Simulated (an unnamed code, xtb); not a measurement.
# Loss of SiH4: C3H8Si → C3H4 + SiH4

Species: C3H8Si (prop-2-enylsilane) `C=CC[SiH3]`, singlet; C3H4 (allene) `C=C=C`, singlet; SiH4 `[SiH4]`, singlet. This is a balance of energies; it says nothing on the path, which may need atoms to shift.

Shapes, held fixed at every level: PBE0-D4/def2-TZVP. Flexible molecules stand in one conformer, not always the lowest. Programs: unnamed code, xtb 6.7.1. Electronic energies: no zero-point or thermal term.

```csv
level,kind,ΔE (kJ/mol),less CCSD(T)/CBS estimate,core time (sum over the molecules)
GFN2-xTB,semi-empirical,+125.1,-44.9,–
HF/def2-TZVPP,Hartree–Fock,+141.4,-28.6,–
PBE-D4/def2-TZVPP,GGA,+162.0,-8.0,8.7 s
r2SCAN-D4/def2-TZVPP,meta-GGA,+163.9,-6.1,16 s
B3LYP-D4/def2-TZVPP,global hybrid,+153.0,-17.0,13 s
wB97X-V/def2-TZVPP,range-separated hybrid,+173.5,+3.5,24 s
CCSD/def2-TZVPP,coupled cluster or CI,+165.1,-4.9,–
CCSD(T)/CBS estimate,coupled cluster or CI,+170.0,0.0,13 min
```

The highest level, CCSD(T)/CBS estimate, gives ΔE = +170.0 kJ/mol; the levels span +125.1 to +173.5. The column of differences is taken from that level and isn't an error. No measured value is set beside it here. The CBS estimate extrapolates MP2 from def2-TZVPP and def2-QZVPP and adds CCSD(T) − MP2 in the triple-zeta set, cores frozen. Core time is wall time times threads, on shared x86 and Arm servers, and rough.

Cost: PBE0-D4/def2-TZVP vibrational analysis in the unnamed code (2 runs, 5 to 7 atoms), 9 to 21 s each on 2 to 4 threads. Each time covers all that its run computed. Some hosts were shared, and the unnamed code was a development build.
